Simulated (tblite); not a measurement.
Isomers of C6H7F3Si. Computed with GFN2-xTB (tblite): harmonic, unscaled wavenumbers at the GFN2-xTB geometry, gas phase. This tight-binding method is rough: wavenumbers can miss measured ones by several per cent, in bad cases by 10 to 20. Modes of hydrogen on silicon can be 10 to 20 % off. One conformer each.

Electronic energies: GFN2-xTB at the same geometries; isomer energies are rough at this level and their order can be wrong.

```tsv
SMILES	electronic energy, lowest = 0 (kJ/mol)
CC1=C(C(F)(F)F)C=C[SiH2]1	20.9
FC(F)(F)CC1=C[SiH2]C=C1	26.8
CC1=C[SiH2]C(C(F)(F)F)=C1	0.0
CC#C[SiH2]CC(F)=C(F)F	151.9
C[Si@H]1C=CC(C(F)(F)F)=C1	55.8
C#C[C@@H]1C[SiH2][C@H](F)C1(F)F	90.8
FC(F)(F)CC1=CC=C[SiH2]1	25.4
```

Problem. How do GFN2-xTB zero-point energies change the relative energies?

Solution. 
| SMILES | ZPE (kJ/mol) | of it from modes above 1550 cm⁻¹ | electronic (kJ/mol) | with ZPE, lowest = 0 (kJ/mol) | lowest mode (cm⁻¹) | rings |
| --- | --- | --- | --- | --- | --- | --- |
| CC1=C[SiH2]C(C(F)(F)F)=C1 | 290.4 | 138.0 | 0.0 | 0.0 | 18 | 1 |
| CC1=C(C(F)(F)F)C=C[SiH2]1 | 290.1 | 137.7 | 20.9 | 20.6 | 19i | 1 |
| FC(F)(F)CC1=CC=C[SiH2]1 | 291.4 | 137.1 | 25.4 | 26.3 | 12i | 1 |
| FC(F)(F)CC1=C[SiH2]C=C1 | 291.2 | 137.5 | 26.8 | 27.6 | 28 | 1 |
| C[Si@H]1C=CC(C(F)(F)F)=C1 | 294.6 | 142.9 | 55.8 | 59.9 | 22 | 1 |
| C#C[C@@H]1C[SiH2][C@H](F)C1(F)F | 289.6 | 132.9 | 90.8 | 89.9 | 55 | 1 |
| CC#C[SiH2]CC(F)=C(F)F | 283.5 | 141.6 | 151.9 | 145.0 | 7i | 0 |

The zero-point energies span 11.1 kJ/mol, from `CC#C[SiH2]CC(F)=C(F)F` to `C[Si@H]1C=CC(C(F)(F)F)=C1`. Slightly imaginary modes are left out of the zero-point energy: `CC1=C(C(F)(F)F)C=C[SiH2]1` 19.0i cm⁻¹, `FC(F)(F)CC1=CC=C[SiH2]1` 11.7i cm⁻¹ and `CC#C[SiH2]CC(F)=C(F)F` 7.1i cm⁻¹. The order is unchanged.

Time and hardware: 7 timed runs behind this (GFN2-xTB harmonic vibrations; inputs of 17 atoms) took 0.58 to 1.3 s of wall time each (median 1.2 s), on one thread of various AMD EPYC, Arm Neoverse and Intel Xeon processors. The hosts were shared, so the times are rough.
